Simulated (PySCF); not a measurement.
Gas-phase XPS of `[GeH3][O][GeH2][CH]1CC1`, computed

Compound: C₃H₁₀Ge₂O.
Bonds: Ge1–O2, O2–Ge3, Ge3–C4, C4–C5, C5–C6, C4–C6. Hydrogens: H7, H8, H9 on Ge1; H10, H11 on Ge3; H12 on C4; H13, H14 on C5; H15, H16 on C6.

Theory: delta-SCF UKS SCAN, pcX-2 on the ionised atom, pcseg-1 elsewhere, spin-free X2C (PySCF). Each binding energy is the total energy of the core-ionised species, with the hole localised on one atom, minus that of the ground state; both are solved self-consistently, so orbital relaxation is included.

**Question.** Give the core binding energies atom by atom.

**Answer.** 
```
atom(s)                    environment  level  binding energy (eV)  above the level's lowest (eV)  count
     C4  sp3 carbon bound to germanium   C 1s               290.20                           0.00      1
  C5/C6     three-membered-ring carbon   C 1s               290.50                          +0.30      2
     O2          oxygen bonded to 2 Ge   O 1s               536.69                           0.00      1
```

The listed C 1s values span 0.30 eV, from C4 (bonded to 2 C, H and Ge) to C5/C6 (bonded to 2 C and 2 H). Summing the Pauling electronegativity differences to the bonded atoms, each weighted by its formal bond order, gives -0.89 for the lowest site and -0.70 for the highest.

**Question.** Express the binding energy of O 1s of O2 (atom 2) in atomic units and per mole.

**Answer.** 536.69 eV = 19.7230 Eh = 51783 kJ/mol.

One atom of each set of topologically equivalent atoms was ionised and stands for the set; in this conformer not all members are related by symmetry, and their own values weren't computed. No level of germanium is listed. Geometry: PBE0-D3(BJ)/def2-SVP, one conformer, isolated molecule.

Time: 42 s. Hardware: Arm Neoverse V1, one thread, no GPU, on a shared host.

The values belong to the conformer `[GeH3:1][O:2][GeH2:3][CH:4]1[CH2:5][CH2:6]1`: Ge1–O2–Ge3–C4 110°, O2–Ge3–C4–C5 28°.
